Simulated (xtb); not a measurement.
C$_{4}$H$_{9}$Cl$_{3}$Sn, triplet, at the geometry of the source list (GFN-xTB shapes and energies of metal compounds can be far from the true ones) (a higher spin typed on purpose: for a closed-shell molecule this is an excited state).

The xtb input:
```
$ xtb mol.xyz --gfn 2 --uhf 2 --alpb ether --json

# file mol.xyz
17

C     -2.55570000     0.21460000     0.05930000
C     -1.07930000     0.34140000    -0.29060000
C     -0.31020000    -0.93140000     0.04990000
C      1.08890000    -0.96070000    -0.48800000
Sn     2.46520000     0.66390000     0.34860000
Cl     2.88530000     2.37870000    -1.19710000
Cl     1.72010000     1.73630000     2.30180000
Cl     4.57080000    -0.20270000     0.90680000
H     -3.03530000    -0.54530000    -0.55730000
H     -3.06480000     1.16040000    -0.09950000
H     -2.67630000    -0.06830000     1.10360000
H     -0.64780000     1.17620000     0.26630000
H     -0.97110000     0.56080000    -1.35220000
H     -0.30980000    -1.08030000     1.13240000
H     -0.83350000    -1.78830000    -0.39220000
H      1.62230000    -1.87260000    -0.23250000
H      1.13130000    -0.78260000    -1.55940000
```

Estimate the dipole moment that GFN2-xTB with ALPB(ether) (xtb 6.7.1) returns for this input.

7.73 D

Give the total energy at the level GFN2-xTB with ALPB(ether).

-28.947404 Ha

What is the computed partial charges in atom order (GFN2-xTB with ALPB(ether))?

C1 -0.12, C2 -0.06, C3 -0.07, C4 -0.13, Sn5 0.48, Cl6 -0.24, Cl7 -0.23, Cl8 -0.24, H9 0.05, H10 0.05, H11 0.05, H12 0.07, H13 0.06, H14 0.08, H15 0.12, H16 0.07, H17 0.08
